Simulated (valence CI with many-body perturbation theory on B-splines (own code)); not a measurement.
Forbidden lines of Rg38+

Computed by valence CI with perturbative core correlation (CI+MBPT): five valence electrons over a frozen Dirac-Fock core [Xe] 4f14, a basis of 7 s, 7 p, 8 d, 6 f, 4 g, 1 h functions for each j, with the one-electron correlation potential Σ1 (screened to all orders), the two-electron term Σ2, the three-electron term Σ3, Breit, model QED; selected single and double excitations, second order for the rest, scaled by the run's own slope (own B-spline code, finite nucleus).

No measured spectrum was set against this ion. As an estimate, large intervals hold to a few tenths of a per cent, small ones and those within an open d or f shell to about a per cent. Excitations out of the core, of the other parity, are not computed and may begin above about 128 eV (a cautious bound); beyond it only levels of the ground parity were kept, without lifetimes. The start configuration was taken from a lighter ion of the sequence.

Lines 51 to 100 of 120 in falling wavelength, among levels below 1033700 cm⁻¹, chosen from the decays that carry over 1 % of a level's rate. Wavelengths and rates use the calculated energies. Electric multipoles are in the length gauge, E1 and E2 with the static RPA response of the core. S is in atomic units (e²a₀⁴ for E2 and M2, e²a₀⁶ for E3), for M1 in squared Bohr magnetons. Weak lines are less certain than strong ones. Lines between different terms over intervals too small for the method are left out, as are lines whose strength nearly cancels. The highest levels of a list are the least certain.

Levels are named by their leading jj configuration (3d3/2^4 stands for four electrons in 3d with j = 3/2), which in mixed levels can hold well under half, so a name can repeat and another be missing. Letters in brackets count levels of one name in rising energy.

| λ vac (Å) | Upper | Lower | Type | A (s⁻¹) | S (a.u.) |
| --- | --- | --- | --- | --- | --- |
| 334.9 | (5d3/2^3 5d5/2^2) J=3/2 [a] | (5d3/2^4 5d5/2) J=5/2 | M1 | 5.23e+05 | 2.92e+00 |
| 334.3 | (5d3/2^2 5d5/2^3) J=13/2 | (5d3/2^3 5d5/2^2) J=11/2 | M1 | 8.23e+04 | 1.59e+00 |
| 330.5 | (5d3/2 5d5/2^4) J=9/2 | (5d3/2^2 5d5/2^3) J=9/2 [b] | M1 | 3.24e+05 | 4.33e+00 |
| 329.7 | (5d3/2 5d5/2^4) J=3/2 [a] | (5d3/2^2 5d5/2^3) J=5/2 [b] | M1 | 1.44e+05 | 7.67e-01 |
| 329.5 | (5d3/2^2 5d5/2^3) J=7/2 [b] | (5d3/2^3 5d5/2^2) J=5/2 [b] | M1 | 1.04e+04 | 1.10e-01 |
| 328.5 | (5d3/2^2 5d5/2^3) J=3/2 [a] | (5d3/2^3 5d5/2^2) J=3/2 [a] | M1 | 4.82e+05 | 2.53e+00 |
| 327.9 | (5d3/2 5d5/2^4) J=3/2 [a] | (5d3/2^2 5d5/2^3) J=3/2 [a] | M1 | 5.32e+05 | 2.78e+00 |
| 327.2 | (5d3/2 5d5/2^4) J=5/2 [b] | (5d3/2^2 5d5/2^3) J=3/2 [b] | M1 | 1.74e+05 | 1.36e+00 |
| 326.8 | (5d3/2 5d5/2^4) J=5/2 [b] | (5d3/2^2 5d5/2^3) J=5/2 [c] | M1 | 3.51e+04 | 2.73e-01 |
| 326.7 | (5d3/2^2 5d5/2^3) J=5/2 [b] | (5d3/2^3 5d5/2^2) J=3/2 [a] | M1 | 8.12e+04 | 6.30e-01 |
| 326.5 | (5d3/2^2 5d5/2^3) J=5/2 [c] | (5d3/2^3 5d5/2^2) J=5/2 [b] | M1 | 2.02e+04 | 1.56e-01 |
| 326.1 | (5d3/2^2 5d5/2^3) J=3/2 [b] | (5d3/2^3 5d5/2^2) J=5/2 [b] | M1 | 1.55e+05 | 7.99e-01 |
| 324.6 | (5d3/2^2 5d5/2^3) J=9/2 [b] | (5d3/2^3 5d5/2^2) J=9/2 | M1 | 3.60e+05 | 4.57e+00 |
| 323.8 | (5d3/2 5d5/2^4) J=5/2 [b] | (5d3/2^2 5d5/2^3) J=7/2 [b] | M1 | 1.36e+04 | 1.03e-01 |
| 323.3 | (5d3/2 5d5/2^4) J=11/2 | (5d3/2^2 5d5/2^3) J=13/2 | M1 | 1.13e+05 | 1.71e+00 |
| 322.3 | (5d3/2^2 5d5/2^3) J=5/2 [b] | (5d3/2^3 5d5/2^2) J=7/2 [a] | M1 | 1.90e+05 | 1.42e+00 |
| 321.1 | (5d3/2 5d5/2^4) J=3/2 [a] | (5d3/2^2 5d5/2^3) J=1/2 [a] | M1 | 3.70e+05 | 1.82e+00 |
| 320.8 | (5d3/2^2 5d5/2^3) J=1/2 [b] | (5d3/2^3 5d5/2^2) J=1/2 | M1 | 2.43e+05 | 5.94e-01 |
| 320.0 | (5d3/2^2 5d5/2^3) J=7/2 [b] | (5d3/2^3 5d5/2^2) J=9/2 | M1 | 1.12e+05 | 1.09e+00 |
| 319.1 | (5d3/2^3 5d5/2^2) J=9/2 | (5d3/2^4 5d5/2) J=5/2 | E2 | 8.20e+02 | 2.42e-02 |
| 318.7 | (5d3/2 5d5/2^4) J=7/2 [b] | (5d3/2^2 5d5/2^3) J=5/2 [c] | M1 | 1.71e+05 | 1.65e+00 |
| 317.8 | (5d3/2 5d5/2^4) J=7/2 [a] | (5d3/2^2 5d5/2^3) J=9/2 [a] | M1 | 3.39e+05 | 3.23e+00 |
| 317.6 | (5d3/2^2 5d5/2^3) J=7/2 [a] | (5d3/2^3 5d5/2^2) J=5/2 [a] | M1 | 1.53e+05 | 1.45e+00 |
| 317.2 | (5d3/2^2 5d5/2^3) J=7/2 [c] | (5d3/2^3 5d5/2^2) J=7/2 [b] | M1 | 1.37e+05 | 1.30e+00 |
| 313.1 | (5d3/2^2 5d5/2^3) J=9/2 [b] | (5d3/2^3 5d5/2^2) J=11/2 | M1 | 1.16e+05 | 1.32e+00 |
| 311.0 | (5d3/2 5d5/2^4) J=5/2 [a] | (5d3/2^2 5d5/2^3) J=5/2 [a] | M1 | 1.15e+06 | 7.73e+00 |
| 310.2 | (5d3/2^3 5d5/2^2) J=5/2 [b] | (5d3/2^4 5d5/2) J=5/2 | M1 | 6.47e+03 | 4.30e-02 |
| 310.2 | (5d3/2^3 5d5/2^2) J=5/2 [b] | (5d3/2^4 5d5/2) J=5/2 | E2 | 3.34e+03 | 5.14e-02 |
| 310.1 | (5d3/2 5d5/2^4) J=11/2 | (5d3/2^2 5d5/2^3) J=9/2 [a] | M1 | 1.48e+05 | 1.96e+00 |
| 309.9 | (5d3/2 5d5/2^4) J=7/2 [a] | (5d3/2^2 5d5/2^3) J=7/2 [a] | M1 | 2.91e+05 | 2.57e+00 |
| 309.7 | (5d3/2^2 5d5/2^3) J=3/2 [c] | (5d3/2^3 5d5/2^2) J=3/2 [b] | M1 | 8.92e+04 | 3.93e-01 |
| 307.2 | (5d3/2 5d5/2^4) J=11/2 | (5d3/2^2 5d5/2^3) J=11/2 | M1 | 4.66e+05 | 6.01e+00 |
| 307.1 | (5d3/2^2 5d5/2^3) J=7/2 [c] | (5d3/2^3 5d5/2^2) J=5/2 [b] | M1 | 5.97e+04 | 5.13e-01 |
| 305.8 | (5d3/2^2 5d5/2^3) J=9/2 [b] | (5d3/2^3 5d5/2^2) J=7/2 [a] | M1 | 9.79e+04 | 1.04e+00 |
| 303.0 | (5d3/2 5d5/2^4) J=5/2 [b] | (5d3/2^2 5d5/2^3) J=5/2 [b] | M1 | 2.39e+05 | 1.48e+00 |
| 302.9 | (5d3/2^2 5d5/2^3) J=5/2 [c] | (5d3/2^3 5d5/2^2) J=3/2 [a] | M1 | 9.97e+04 | 6.17e-01 |
| 302.6 | (5d3/2^2 5d5/2^3) J=3/2 [b] | (5d3/2^3 5d5/2^2) J=3/2 [a] | M1 | 6.37e+04 | 2.62e-01 |
| 301.7 | (5d3/2^2 5d5/2^3) J=7/2 [b] | (5d3/2^3 5d5/2^2) J=7/2 [a] | M1 | 7.21e+03 | 5.88e-02 |
| 301.5 | (5d3/2 5d5/2^4) J=5/2 [b] | (5d3/2^2 5d5/2^3) J=3/2 [a] | M1 | 8.35e+04 | 5.09e-01 |
| 300.6 | (5d3/2^3 5d5/2^2) J=7/2 [b] | (5d3/2^4 5d5/2) J=5/2 | M1 | 8.83e+03 | 7.12e-02 |
| 300.4 | (5d3/2^3 5d5/2^2) J=1/2 | (5d3/2^4 5d5/2) J=5/2 | E2 | 2.30e+03 | 1.00e-02 |
| 299.2 | (5d3/2^2 5d5/2^3) J=5/2 [c] | (5d3/2^3 5d5/2^2) J=7/2 [a] | M1 | 2.17e+05 | 1.29e+00 |
| 298.9 | (5d3/2^2 5d5/2^3) J=7/2 [c] | (5d3/2^3 5d5/2^2) J=9/2 | M1 | 1.30e+05 | 1.03e+00 |
| 297.6 | (5d3/2^2 5d5/2^3) J=5/2 [d] | (5d3/2^3 5d5/2^2) J=3/2 [b] | M1 | 1.40e+05 | 8.24e-01 |
| 297.6 | (5d3/2 5d5/2^4) J=9/2 | (5d3/2^2 5d5/2^3) J=9/2 [a] | M1 | 9.82e+03 | 9.59e-02 |
| 297.2 | (5d3/2^2 5d5/2^3) J=9/2 [c] | (5d3/2^3 5d5/2^2) J=7/2 [b] | M1 | 1.40e+05 | 1.37e+00 |
| 296.0 | (5d3/2^2 5d5/2^3) J=3/2 [a] | (5d3/2^3 5d5/2^2) J=5/2 [a] | M1 | 2.61e+05 | 1.00e+00 |
| 294.9 | (5d3/2 5d5/2^4) J=9/2 | (5d3/2^2 5d5/2^3) J=11/2 | M1 | 9.86e+04 | 9.37e-01 |
| 294.5 | (5d3/2^2 5d5/2^3) J=5/2 [b] | (5d3/2^3 5d5/2^2) J=5/2 [a] | M1 | 6.67e+03 | 3.79e-02 |
| 290.7 | (5d3/2 5d5/2^4) J=9/2 | (5d3/2^2 5d5/2^3) J=7/2 [a] | M1 | 1.46e+05 | 1.33e+00 |

Run time: the calculation behind this needed 9.1 min (wall time) on one thread of Intel Xeon at 2.3 GHz. The host was shared with other jobs, which can slow a run.
